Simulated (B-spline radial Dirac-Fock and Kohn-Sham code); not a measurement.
# Fm⁸¹⁺: scattering cross sections and density moments

System: Fm⁸¹⁺ in the configuration [Ar] 3d1.

Level of theory: Dirac-Fock orbitals of the configuration average with a finite nucleus; an atomic code on a B-spline grid.

```
Sum of ⟨r⟩                          : 1.518 bohr
Sum of ⟨r²⟩                         : 0.1840 bohr²
Sum of ⟨1/r⟩                        : 647.33 per bohr
Langevin diamagnetic susceptibility : -0.146 × 10⁻⁶ cm³/mol
Lamb shielding (α²/3)Σ⟨1/r⟩         : 11490 ppm
```

Coherent scattering is the Thomson cross section weighted by f₀², without anomalous dispersion; incoherent scattering is Klein-Nishina weighted by S. The Lamb formula is the non-relativistic shielding expression. Electron correlation is left out. A dash stands where the photon energy is too low for the impulse approximation behind that column.

```
hν (keV)  coherent (b)  incoherent (b)  incoherent per electron (b)
       1         240.0               –                            –
       2         239.7               –                            –
       5         237.4               –                            –
  8.0478         233.1               –                            –
      30         168.2               –                            –
      50         110.8               –                            –
     200         18.37           5.559                        0.293
    1000         1.119           3.803                        0.200
```

Incoherent scattering overtakes coherent scattering between 200 and 1000 keV.

Values without a named source are computed, but for edge energies of neutral atoms, which are taken from tables.
